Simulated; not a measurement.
Ionisation ladder of lead, from Pb+ to Pb4+. Each ion is in the ground configuration listed by NIST, and IE = E(next ion) - E(this ion). Method: Dirac Kohn-Sham, BLYP, spin-unpolarised, spherical densities, finite nucleus; open shells fill j = l - 1/2 first; Fermi nuclear charge, rms radius 5.5012 fm; computed with a radial shooting solver on a logarithmic mesh with Libxc functionals.

| species | configuration | E (hartree) | IE, Delta-SCF (eV) | -e(HOMO) (eV) | HOMO | <r> HOMO (bohr) | IE, NIST (eV) | kind | error (eV) |
|---|---|---|---|---|---|---|---|---|---|
| Pb+ | [Hg] 6p1 | -20923.5239 | 14.864 | 10.930 | 6p1/2 | 2.80 | 15.032 | exp. | -0.168 |
| Pb2+ | [Hg] | -20922.9777 | 32.444 | 27.428 | 6s1/2 | 2.19 | 31.937 | exp. | +0.507 |
| Pb3+ | [Xe] 4f14 5d10 6s1 | -20921.7854 | 42.828 | 37.550 | 6s1/2 | 2.10 | 42.333 | exp. | +0.495 |
| Pb4+ | [Xe] 4f14 5d10 | -20920.2115 | 68.406 | 60.359 | 5d5/2 | 1.28 | 68.8 | semi-emp. | -0.394 |

Reference values: NIST Atomic Spectra Database (exp. = measured, semi-emp. = semi-empirical, theory = theoretical value adopted there). The ionisation energy per charge of the ion left behind rises most, in proportion, at Pb2+ ([Hg]), from 7.432 to 10.815 eV. Against the entries that are not theoretical the mean signed error is +0.3 % and the largest +1.6 %. Spin polarisation and multiplet splitting are left out, so open shells lie too high by an amount that depends on their filling.

Beside tabulated values, note that spin-unpolarised runs miss the spin-polarisation part of the exchange energy of open shells.

Time and hardware: 5 timed runs behind this needed 0.12 to 2.5 s of wall time each (median 0.12 s), on one thread (processor not recorded).
